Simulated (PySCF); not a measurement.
## Electron correlation in B⁺ (boron, charge +1)

[He] 2s1 2p1, high-spin 3P determinant (an excited configuration). All numbers are calculated (PySCF 2.14, scalar relativity by spin-free X2C-1e, in x2c-QZVPPall with one added diffuse shell each of s, p, d, f type (8s5p4d3f1g, 73 functions)). Frozen: 1s2; 2 electrons correlated.

With two correlated electrons CCSD is exact within the correlated space (frozen core and kept virtual orbitals).

```tsv
level	correlation energy (mhartree)
CCSD	-5.09
```

Diagnostics: T1 = 0.0020, D1 = 0.0035, largest double amplitude 0.026.

Cost of the coupled-cluster step: roughly 4 core-seconds, for 2 correlated electrons.
